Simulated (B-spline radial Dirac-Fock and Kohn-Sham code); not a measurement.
# How the binding energies of Lr⁴⁵⁺ add up

System: Lr⁴⁵⁺, configuration [Kr] 4d10 4f12; nuclear rms radius 5.9465 fm (A = 266).

The run's input, task.json:

```json
{"items": [{
  "Z": 103,
  "q": 45,
  "cfg": [[1, 0, 2], [2, 0, 2], [2, 1, 6], [3, 0, 2], [3, 1, 6], [3, 2, 10], [4, 0, 2], [4, 1, 6], [4, 2, 10], [4, 3, 12]],
  "A": 266,
  "rrms": 5.9465,
  "do": ["binding"]
}]}
```

Run with: `python xray_run.py task.json out`

Method: relaxed Dirac-Fock hole states (ΔSCF) with Breit and QED corrections and a finite nucleus. Computed with a radial B-spline solver. Correlation and solid-state effects are left out. Energies are counted from the vacuum level.

All terms are in eV, carry their sign (relaxation lowers the binding energy) and add up to the binding energy; ⟨r⟩ is the mean radius of the orbital in the initial state.

| subshell | −ε (Koopmans) | relaxation | Gaunt | retardation | QED | binding energy | ⟨r⟩ (bohr) |
| --- | --- | --- | --- | --- | --- | --- | --- |
| 1s | 156008.8 | -92.23 | -794.66 | 77.18 | -385.96 | 154813.2 | 0.011 |
| 2s | 32129.4 | -46.30 | -104.35 | 8.58 | -69.22 | 31918.1 | 0.047 |
| 2p1/2 | 31156.6 | -52.92 | -173.42 | 14.61 | -9.98 | 30934.9 | 0.037 |
| 2p3/2 | 24313.3 | -44.34 | -102.48 | 26.08 | -10.06 | 24182.5 | 0.049 |
| 3s | 9769.0 | -19.33 | -22.94 | 2.08 | -16.29 | 9712.5 | 0.123 |
| 3p1/2 | 9322.6 | -21.06 | -36.83 | 2.53 | -2.92 | 9264.4 | 0.115 |
| 3p3/2 | 7676.0 | -16.97 | -21.53 | 5.69 | -2.96 | 7640.2 | 0.135 |
| 3d3/2 | 6994.9 | -20.54 | -16.84 | 1.81 | 0.88 | 6960.2 | 0.116 |
| 3d5/2 | 6687.4 | -19.25 | -12.28 | 1.96 | 0.17 | 6658.0 | 0.122 |
| 4s | 3875.7 | -4.10 | -6.75 | 0.68 | -4.75 | 3860.7 | 0.261 |
| 4p1/2 | 3665.8 | -4.38 | -10.41 | 0.76 | -0.81 | 3650.9 | 0.257 |
| 4p3/2 | 3186.4 | -3.08 | -5.88 | 1.66 | -0.87 | 3178.2 | 0.292 |
| 4d3/2 | 2859.6 | -3.52 | -4.16 | 0.47 | 0.22 | 2852.6 | 0.283 |
| 4d5/2 | 2773.3 | -3.14 | -2.95 | 0.53 | 0.02 | 2767.8 | 0.293 |
| 4f | 2343.1 | -3.94 | -1.10 | 0.12 | 0.19 | 2338.3 | 0.274 |

For the deepest level, K (1s), the Breit terms make up -0.463 % of the binding energy, QED -0.249 % and orbital relaxation -0.060 %.

Spin-orbit splittings: 2p 6752.3 eV, 3p 1624.2 eV, 3d 302.2 eV, 4p 472.7 eV, 4d 84.82 eV.

Going to the tabulated ground configuration of the next ion removes an electron from N6,7 (4f), computed at 2338.3 eV. NIST lists 2190 ± 110 eV as the ionisation energy of this species (theoretical), -148.34 eV from the computed value. Where a p, d or f shell is open in either ion the computed value averages over both j values and all terms, while the table refers to the lowest levels; that difference holds spin-orbit splitting (largest in heavy or highly charged ions), term energies where several electrons share open shells, and correlation, and it can reach 10 % or more.
